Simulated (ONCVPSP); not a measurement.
# LDA (Perdew-Wang 92) ONCV dataset for praseodymium, fully relativistic all-electron reference.

```
Element                 : praseodymium
Generator               : ONCVPSP 4.0.1
Type                    : optimised norm-conserving Vanderbilt (ONCV)
Functional              : LDA (Perdew-Wang 92)
Relativity              : fully relativistic
Frozen core             : [Kr] 4d10
Valence charge          : 13
Reference configuration : 4f2 5s2 5p6 5d1 6s2
Partial waves           : 5s+6s: rc 2.70 bohr, ncon 4, nbas 8, qcut 3.4 1/bohr, 3 projectors, debl 1.8 Ha; 5p: rc 1.85 bohr, ncon 4, nbas 8, qcut 5.2 1/bohr, 2 projectors, debl 4 Ha; 5d: rc 4.00 bohr, ncon 4, nbas 9, qcut 3.4 1/bohr, 3 projectors, debl 1.9 Ha; 4f: rc 1.20 bohr, ncon 4, nbas 8, qcut 12.2 1/bohr, 2 projectors, debl 2.6 Ha
Local potential         : polynomial inside 1.05 bohr (lpopt 5, dvloc0 3 Ha)
Core correction         : Teter function, fcfact 4.75, rcfact 1.4
```

Open shells are filled in proportion to 2j + 1.

All-electron outer shells of the reference configuration (LDA (PZ), scalar-relativistic, ld1.x):

```json
{"shell": "4d", "level (eV)": "-116.80", "outermost node (bohr)": "0.30", "outermost maximum (bohr)": "0.64"}
{"shell": "5s", "level (eV)": "-42.30", "outermost node (bohr)": "0.73", "outermost maximum (bohr)": "1.33"}
{"shell": "5p", "level (eV)": "-24.05", "outermost node (bohr)": "0.79", "outermost maximum (bohr)": "1.51"}
{"shell": "4f", "level (eV)": "-6.44", "outermost node (bohr)": "–", "outermost maximum (bohr)": "0.68"}
{"shell": "6s", "level (eV)": "-3.95", "outermost node (bohr)": "1.77", "outermost maximum (bohr)": "3.61"}
{"shell": "5d", "level (eV)": "-3.13", "outermost node (bohr)": "0.90", "outermost maximum (bohr)": "2.14"}
```

(1) Estimate the cutoffs (Ha) at which the residual kinetic energy of the hardest occupied pseudo-wave falls to 1 and 0.1 mHa per electron.

(2) Does the potential have ghost states?

(3) Which valence shell sets the plane-wave cutoff?

Answers

(1) 73 Ha and 173 Ha.

(2) Ghosts flagged at negative energy: s at -27.0 eV; GHOST(+) flagged for d5/2 at 65.8 eV, d3/2 at 73.6 eV, p3/2 at 111.6 eV, p1/2 at 130.0 eV. A true bound ghost makes a file unfit for plane-wave use.

(3) 4f: 73 Ha for 1 mHa per electron, against 13 Ha for 5p.

Its largest configuration-test error is +86 meV (4f3 5s2 5p6 5d1 6s0). 2 of 4 tests not solved or not reliable. Not counted: 4f3 5s2 5p6 5d0 6s2 (all-electron energy unsafe for a near-neutral lanthanide with less than one 5d electron, printed error -168 meV); 4f3 5s2 5p6 5d0 6s1 (all-electron energy unsafe for a near-neutral lanthanide with less than one 5d electron, printed error -119 meV).

The ONCVPSP run behind this took 16 s on one thread (processor not recorded).
